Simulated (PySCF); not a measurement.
Intended: C5H15BSi, singlet, at a GFN2-xTB geometry, PySCF with CASSCF(4,5)/STO-3G.

The PySCF input:
```python
from pyscf import gto, scf, mcscf
import numpy

mol = gto.Mole()
mol.atom = '''
    B     0.790561   -0.381288    1.037944
    C     0.526677   -1.725892    1.815018
    H     0.218439   -2.546014    1.169426
    H    -0.309847   -1.557228    2.496432
    H     1.360141   -2.067807    2.426194
    C     1.973061    0.544050    1.515210
    H     2.820471    0.369779    0.848947
    H     2.326089    0.345172    2.525612
    H     1.751728    1.606803    1.434947
    Si   -0.352330    0.158551   -0.486577
    C     0.596462    1.140432   -1.836100
    C    -1.781815    1.305858    0.093052
    C    -1.190248   -1.310171   -1.393924
    H    -0.060015    1.450439   -2.643593
    H     1.050602    2.036158   -1.423152
    H     1.392489    0.544794   -2.273625
    H    -1.397826    2.201496    0.572421
    H    -2.425257    0.803261    0.809233
    H    -2.402379    1.620577   -0.740443
    H    -1.827851   -1.875382   -0.720534
    H    -0.453320   -1.998101   -1.798599
    H    -1.808472   -0.972893   -2.220451
'''
mol.basis = 'sto-3g'
mol.charge = 0
mol.spin = 0
mol.verbose = 4
mol.build()

mf = scf.RHF(mol)
mf.kernel()
mc = mcscf.CASSCF(mf, 55, 4)
mc.fix_spin_(ss=0.0)
mc.kernel()
occ = numpy.linalg.eigvalsh(mc.fcisolver.make_rdm1(mc.ci, mc.ncas, mc.nelecas))[::-1]
ss = mc.fcisolver.spin_square(mc.ci, mc.ncas, mc.nelecas)[0]
print('natural occupations', occ.round(4), ' <S^2>', round(ss, 4))
```

What the program printed (banner, timings and long lists left out):

```
basis = sto-3g
ecp = {}

******** <class 'pyscf.scf.hf.RHF'> ********
method = RHF
initial guess = minao
damping factor = 0
level_shift factor = 0
DIIS = <class 'pyscf.scf.diis.CDIIS'>
diis_start_cycle = 1
diis_space = 8
diis_damp = 0
SCF conv_tol = 1e-09
SCF conv_tol_grad = None
SCF max_cycles = 50
direct_scf = True
direct_scf_tol = 1e-13
Set gradient conv threshold to 3.16228e-05
Initial guess from minao.
init E= -506.266184251604
  HOMO = -0.227493331843184  LUMO = 0.0837939019789634  gap/eV = 8.47056
cycle= 1 E= -505.771212461336  delta_E= 0.495  |g|= 0.32  |ddm|= 5.13
  HOMO = -0.298034546108022  LUMO = 0.240587064362095  gap/eV = 14.65664
cycle= 2 E= -505.816004022137  delta_E= -0.0448  |g|= 0.0753  |ddm|= 0.621
  HOMO = -0.321334769095215  LUMO = 0.241595368809403  gap/eV = 15.31811
cycle= 3 E= -505.818946222983  delta_E= -0.00294  |g|= 0.0186  |ddm|= 0.162
  HOMO = -0.321829769876858  LUMO = 0.241834153452092  gap/eV = 15.33808
cycle= 4 E= -505.819100876088  delta_E= -0.000155  |g|= 0.00188  |ddm|= 0.0401
  HOMO = -0.320461621605201  LUMO = 0.243397433699686  gap/eV = 15.34339
cycle= 5 E= -505.819103104587  delta_E= -2.23e-06  |g|= 0.000435  |ddm|= 0.00348
  HOMO = -0.320570452554026  LUMO = 0.243400709229636  gap/eV = 15.34644
cycle= 6 E= -505.819103259381  delta_E= -1.55e-07  |g|= 7.63e-05  |ddm|= 0.00103
  HOMO = -0.320584441433653  LUMO = 0.243407535410713  gap/eV = 15.34700
cycle= 7 E= -505.819103264634  delta_E= -5.25e-09  |g|= 2.25e-05  |ddm|= 0.000175
  HOMO = -0.320582258276935  LUMO = 0.243410345811385  gap/eV = 15.34702
cycle= 8 E= -505.819103265176  delta_E= -5.43e-10  |g|= 8.62e-06  |ddm|= 5.24e-05
  HOMO = -0.320581969723749  LUMO = 0.243410049788081  gap/eV = 15.34700
Extra cycle  E= -505.819103265251  delta_E= -7.47e-11  |g|= 4.57e-06  |ddm|= 1.63e-05
converged SCF energy = -505.819103265251
Traceback (most recent call last):
  File "input.py", line 39, in <module>
  File "site-packages/pyscf/mcscf/mc1step.py", line 870, in kernel
  File "site-packages/pyscf/mcscf/casci.py", line 878, in check_sanity
AssertionError
```

Question: Find the mistake and give the fix.

Answer: The active space reaches past the basis. The run stops with an error: `AssertionError`. Mend: 5 orbitals.
```diff
 mf.kernel()
-mc = mcscf.CASSCF(mf, 55, 4)
+mc = mcscf.CASSCF(mf, 5, 4)
 mc.fix_spin_(ss=0.0)
```
The mended run converges to -505.84553 Eh.
